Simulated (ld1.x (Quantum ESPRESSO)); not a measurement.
# uranium (U): one change to a TM semilocal potential, before and after

| Item | Value |
| --- | --- |
| Element | U |
| Generator | ld1.x (Quantum ESPRESSO) 7.5 |
| Type | norm-conserving Troullier–Martins (semilocal form) |
| Functional | PBE |
| Relativity | scalar-relativistic |
| Frozen core | [Xe] 4f14 5d10 6s2 |
| Valence charge | 12 |
| Reference configuration | 5f3 6p6 6d1 7s1 7p0 (charge +1) |
| Partial waves | 7s (bound): rc 3.10 bohr; 6p (bound): rc 2.65 bohr; 5f (bound): rc 1.95 bohr; 6d (bound): rc 2.85 bohr |
| Local potential | the d channel |
| Core correction | none |

All-electron outer shells of the reference configuration (PBE, scalar-relativistic, ld1.x):

```csv
shell,level (eV),outermost node (bohr),outermost maximum (bohr)
5d,-105.03,0.43,0.80
6s,-53.94,0.78,1.35
6p,-29.31,0.89,1.61
5f,-9.38,0.44,1.05
7s,-9.29,1.74,3.33
6d,-7.87,1.07,2.35
7p,-5.34,2.19,4.44
```

Change: wave 7s (bound): rc 3.10 bohr becomes 7s (bound): rc 2.24 bohr.

Cutoffs: the cutoffs (Ry, on a coarse ladder) from which the occupation-weighted sum of valence levels, in a spherical-Bessel basis at the reference potential, stays within 10 and 1 mRy of its value at 400 Ry; they do not see the model core or the augmentation charge, which bear on the density cutoff. Errors are all-electron minus pseudo energies relative to the spin-unpolarised reference configuration.

**Question.** What does the change do?

**Answer.** The potential gets neither clearly harder nor softer (80 Ry and 90 Ry → 80 Ry and 90 Ry); a bound ghost appears in s, which as a rule spoils a file; the number of tests that count goes from 6 to 0. A semilocal file is local in each channel, so a ghost entry of none says nothing of the separable form that plane-wave codes build from it.

| quantity | base | changed |
| --- | --- | --- |
| cutoff, loose | 80 Ry | 80 Ry |
| cutoff, tight | 90 Ry | 90 Ry |
| loose cutoff by channel (10 mRy a level) | s 6 Ry, p 8 Ry, f 70 Ry, d 8 Ry | s 21 Ry, p 8 Ry, f 70 Ry, d 8 Ry |
| bound ghosts | none | s |
| tests counted (converged, no solver errors) | 6 of 7 | 0 of 7 |

Base: Tests not counted: 5f3 6p6 6d1 7s1 7p1 (pseudo-atom not self-consistent, printed error -750 eV). ld1.x printed “convergence not achieved” for 2 of the counted tests; their residual had stalled under 1e-8, short of the target of 1e-14. Changed file: Tests not counted: all (the test run did not reproduce the reference configuration, from which every error is measured). A true bound ghost makes a file unfit for plane-wave use even where its test errors are small: the radial tests pick states by their node count and pass the ghost by. Where a test does run into it, the solver fails or the error is huge.

Of two timed runs behind this, the shorter took 3.4 s of wall time and the longer 6.8 s, on one thread (processor not recorded).
